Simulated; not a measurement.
Charge is removed step by step from the 2p down level of Mg2+, starting from [He] 2s2 2p(up 3, down 3). Code: a radial shooting solver on a logarithmic mesh with Libxc functionals. Model: non-relativistic Kohn-Sham, PBE, spin-polarised, spherical densities, point nucleus. At the starting occupation the eigenvalue is -66.718 eV. Estimate the energy to remove one whole electron from this level, the eigenvalue at the end, and how far E(n) bends from a straight line.

Answer. Delta-SCF 80.495 eV; final eigenvalue -94.707 eV; the deviation from the straight line is -3.500 eV at 0.5 electron removed, the largest on the grid computed. Slater's transition state (half an electron removed) gives 80.387 eV. Integrating minus the eigenvalue over the occupation (Janak's theorem) gives 80.495 eV. The mean slope of the eigenvalue, de/dn, is 28.0 eV per electron. Ionisation energy of Mg2+ in the NIST Atomic Spectra Database: 80.144 eV (measured).

Cost: 9 timed runs behind this needed 0.05 to 0.06 s of wall time each (median 0.05 s), on one thread (processor not recorded).
